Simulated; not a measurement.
`CC(C)O[SiH2]Cl` + `C=C(C)C(=O)O` → `C=C(C)C(=O)OC` + `CCO[SiH2]Cl`  (substitution at a C–C bond)

Gas-phase electronic energies from the program, PBE0-D4/def2-TZVP geometries. CBS: MP2 limit from def2 TZ/QZ plus the TZ coupled-cluster correction, frozen cores. DFT in def2-TZVPP. B3LYP here is the variant with VWN-RPA as its local correlation; programs differ in this. Each species was taken in one conformer, which may not be the lowest.

```tsv
level	ΔE (kcal/mol)	difference from CCSD(T)/CBS
PBE-D4	13.2	-0.8
r2SCAN-D4	13.3	-0.7
B3LYP-D4	12.3	-1.7
ωB97X-V	12.9	-1.1
ωB97M-V	13.7	-0.3
B2PLYP	12.3	-1.7
PBE	12.6	-1.4
B3LYP	11.2	-2.8
HF/def2-TZVPP	10.7	-3.3
MP2/def2-TZVPP	14.6	0.6
CCSD/def2-TZVPP	13.3	-0.7
CCSD(T)/def2-TZVPP	13.5	-0.5
MP2/def2-QZVPP	14.8	0.8
SCS-MP2/def2-QZVPP	13.5	-0.5
HF/CBS(def2)	10.6	-3.4
MP2/CBS(def2)	15.1	1.1
CCSD(T)/CBS	14.0	0
```

Largest T1 diagnostic among the species: 0.014.

The D4 term adds +1.1 kcal/mol with B3LYP and +0.6 kcal/mol with PBE0; it sums over pairs of atoms, weighted by their polarisabilities, and B3LYP, whose exchange is more repulsive, gets the larger term. In def2-TZVPP, CCSD(T) changes the Hartree–Fock value by +2.8 kcal/mol (the triples alone add +0.2 kcal/mol) and MP2 changes it by +3.9 kcal/mol.

CCSD(T)/CBS has its own doubt, a few kJ/mol and more with outer-core shells, so smaller differences from it don't rank the levels.

Wall times of runs on species here (12 to 15 atoms): PBE0-D4/def2-TZVPP single point (4 runs), 1.9 to 9.5 s each on 2 to 4 threads, plus one NVIDIA H100 GPU for 2 of the runs; PBE0-D4/def2-TZVP vibrational analysis (2 runs), 1.8 to 5.1 min each on 4 threads. They ran on various AMD EPYC, Arm Neoverse and Intel Xeon processors. The hosts and some GPUs were shared, so the times are rough. The program was a development build.
